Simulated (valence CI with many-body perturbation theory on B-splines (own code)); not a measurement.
Values are calculated unless marked as measured or tabulated.
## From CI to CI+MBPT in Ra17+

Method: configuration interaction combined with many-body perturbation theory (CI+MBPT): three valence electrons over a frozen Dirac-Fock core [Xe] 4f14, radial functions for each j: 9 s, 9 p, 10 d, 8 f, 5 g, 3 h, 1 i, with the one-electron correlation potential Σ1 (screened to all orders), the two-electron term Σ2, the three-electron term Σ3, Breit, model QED; selected single and double excitations, second order for the rest (own B-spline code, finite nucleus).

No measured spectrum was set against this ion. As an estimate, terms of the open shell hold to 2 to 4 % of their energy, and close levels can change places. The list stops below the first excitations out of the core. Only levels of the ground parity were solved; by the run's estimate the other parity begins above the list, which can be wrong where configurations are misplaced.

Each rung adds one term. CI alone is the Dirac-Coulomb CI over the frozen core; QED comes last and gives the full result, which names the levels. Energies are above (5d3/2^3) J=3/2 on the same rung, in eV.

Levels are named by their leading jj configuration (3d3/2^4 stands for four electrons in 3d with j = 3/2), which in mixed levels can hold well under half, so a name can repeat and another be missing. Letters in brackets count levels of one name in rising energy.

```tsv
Level	CI alone	+ Σ1	+ Σ2	+ Σ3	+ Breit	Full
(5d3/2^2 5d5/2) J=5/2 [a]	5.594	5.725	5.755	5.765	5.648	5.666
(5d3/2^2 5d5/2) J=3/2	6.884	7.009	6.999	7.022	6.914	6.931
(5d3/2^2 5d5/2) J=7/2	7.537	7.680	7.617	7.613	7.482	7.501
(5d3/2^2 5d5/2) J=9/2	7.901	8.038	7.885	7.886	7.757	7.775
(5d3/2^2 5d5/2) J=1/2	7.837	7.967	7.935	7.956	7.842	7.860
(5d3/2^2 5d5/2) J=5/2 [b]	11.595	11.755	11.691	11.673	11.536	11.557
(5d3/2 5d5/2^2) J=7/2 [a]	13.137	13.395	13.428	13.426	13.194	13.231
(5d3/2 5d5/2^2) J=9/2	13.949	14.218	14.178	14.189	13.943	13.981
(5d3/2 5d5/2^2) J=3/2 [a]	14.700	14.963	15.075	15.061	14.832	14.869
(5d3/2 5d5/2^2) J=1/2	15.184	15.450	15.538	15.562	15.329	15.366
(5d3/2 5d5/2^2) J=11/2	16.021	16.293	16.081	16.082	15.831	15.868
(5d3/2 5d5/2^2) J=5/2 [a]	16.102	16.349	16.226	16.183	15.967	16.001
(5d3/2 5d5/2^2) J=5/2 [b]	17.100	17.375	17.348	17.313	17.072	17.110
(5d3/2 5d5/2^2) J=7/2 [b]	17.663	17.930	17.751	17.724	17.487	17.524
(5d3/2 5d5/2^2) J=3/2 [b]	20.309	20.612	20.821	20.799	20.543	20.584
(5d5/2^3) J=9/2	21.248	21.646	21.706	21.697	21.339	21.395
(5d5/2^3) J=3/2	24.176	24.548	24.557	24.507	24.182	24.234
(5d5/2^3) J=5/2	25.823	26.214	26.424	26.366	26.027	26.082
```

(1) How does the ionisation energy move along the ladder, and which term matters most?

Answers

(1) CI alone 380.06, + Σ1 382.18, + Σ2 383.23, + Σ3 383.24, + Breit 383.03, + QED 383.07 eV. The largest step is Σ1, 2.12 eV. NIST lists 382 ± 3 eV (theoretical).

Time and hardware: the calculation behind this needed 92 s of wall time on one thread of Arm Neoverse V1. The host was shared with other jobs, which can slow a run.
